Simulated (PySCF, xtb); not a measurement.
Ga2(mu-AsH2)2(H)4 (As₂Ga₂H₈), SMILES [GaH2][AsH2].[GaH2][AsH2] (of the two monomers; the molecule is their bridged dimer), neutral, multiplicity 1.

xtb with GFN2-xTB at its own geometry gives an orbital gap of 3.74 eV and a dipole moment of 0.69 D.

Coordinates come from a PBE-D3(BJ)/def2-SVP optimisation. The isomer is the one that the SMILES or the coordinates give; other isomers of the formula were not compared.

Task: What does CAM-B3LYP/def2-TZVP in PySCF give? (Estimate from the structure and the level; the computed values follow.)

Result: gap 7.97 eV (levels -8.26 and -0.29 eV), dipole 0.49 D.
